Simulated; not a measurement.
The numbers below are computed, except where a source is named.
All-electron atom: neutral lutetium in [Xe] 4f14 5d1 6s2. Code: a radial shooting solver on a logarithmic mesh with Libxc functionals. Model: scalar-relativistic Kohn-Sham, MS2 meta-GGA, spin-unpolarised, spherical densities, finite nucleus; meta-GGA in the generalised Kohn-Sham scheme; Fermi nuclear charge, rms radius 5.37 fm.

Unscreened Slater integrals over Kohn-Sham orbitals (cm^-1).

| integral | value |
|---|---|
| F0(5d,5d) | 70025 |
| F2(5d,5d) | 32876 |
| F4(5d,5d) | 20678 |
| F0(5d,6s) | 59488 |
| G2(5d,6s) | 22088 |
| F0(5d,4f) | 97021 |
| F2(5d,4f) | 18442 |
| F4(5d,4f) | 8377.1 |
| G1(5d,4f) | 8662.2 |
| G3(5d,4f) | 6572.8 |
| G5(5d,4f) | 4895.9 |
| F0(5d,5p) | 90492 |
| F2(5d,5p) | 36670 |
| G1(5d,5p) | 39829 |
| G3(5d,5p) | 24033 |
| F0(6s,6s) | 54443 |
| F0(6s,4f) | 71595 |
| G3(6s,4f) | 2084.3 |
| F0(6s,5p) | 68651 |
| G1(6s,5p) | 4817.6 |
| F0(4f,4f) | 284810 |
| F2(4f,4f) | 133190 |
| F4(4f,4f) | 83162 |
| F6(4f,4f) | 59721 |
| F0(4f,5p) | 171720 |
| F2(4f,5p) | 56486 |
| G2(4f,5p) | 28997 |
| G4(4f,5p) | 22239 |
| F0(5p,5p) | 141840 |
| F2(5p,5p) | 76080 |

Derived for the open shells (J is the average intra-shell exchange parameter used in DFT+U). 5d: Racah B = F2/49 - 5 F4/441 = 436.5 cm^-1, C = 35 F4/441 = 1641 cm^-1, C/B = 3.76, F4/F2 = 0.629, J = (F2 + F4)/14 = 3825 cm^-1.

Time and hardware: the run behind this took 0.21 s (wall time) on one thread of Arm Neoverse N1. The host was shared with other jobs, which can slow a run.
